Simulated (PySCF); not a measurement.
# Two-component Hartree-Fock for Bh⁷⁶⁺ (bohrium, charge +76)

Start: [Ar] 3d10 4s2 4p1; 4p3/2 filled at m_j = +3/2. Calculated with PySCF 2.14 in an uncontracted even-tempered set (15 s from 17 bohr⁻², ratio 2.8; 14 p from 22 bohr⁻², ratio 2.8; 8 d from 39 bohr⁻², ratio 2.8; 4 f from 86 bohr⁻², ratio 3): generalised Hartree-Fock with the X2C-1e Hamiltonian and a Gaussian nucleus; one run each with spin-orbit coupling (SO) screened by Boettger's factors, then bare. This is a chosen level, not necessarily the ground level.

| spinor shell | electrons | ε, screened SO (eV) | ε, bare SO (eV) | weight of nominal j (bare SO) | rms radius, bare SO (bohr) |
| --- | --- | --- | --- | --- | --- |
| 1s1/2 | 2 | -175397.6 | -175387.1 | 1.000 | 0.0118 |
| 2s1/2 | 2 | -39378.6 | -39375.3 | 1.000 | 0.0482 |
| 2p1/2 | 2 | -38362.4 | -38550.6 | 1.000 | 0.0395 |
| 2p3/2 | 4 | -29960.0 | -29925.4 | 1.000 | 0.0514 |
| 3s1/2 | 2 | -14171.9 | -14171.0 | 1.000 | 0.123 |
| 3p1/2 | 2 | -13720.4 | -13765.8 | 1.000 | 0.115 |
| 3p3/2 | 4 | -11607.8 | -11598.9 | 1.000 | 0.136 |
| 3d3/2 | 4 | -10966.8 | -10992.8 | 1.000 | 0.116 |
| 3d5/2 | 6 | -10576.9 | -10561.7 | 1.000 | 0.122 |
| 4s1/2 | 2 | -6902.4 | -6902.2 | 1.000 | 0.255 |
| 4p3/2 | 1 | -6010.1 | -6006.9 | 1.000 | 0.265 |

```tsv
quantity	screened SO	bare SO
E (hartree)	-36016.75022	-36028.76537
M_J	3/2	3/2
⟨J²⟩	3.750	3.750
⟨L²⟩	2.346	2.365
⟨S²⟩	1.096	1.115
```

Each row is a mean over spinors that exchange with the open shell spreads, by up to 21.138 eV (4s1/2).

Breit and QED terms are absent; they matter most for the inner s and p1/2 levels.

Densities and radii are taken from the X2C orbitals without a picture-change correction, which distorts them close to the nucleus.
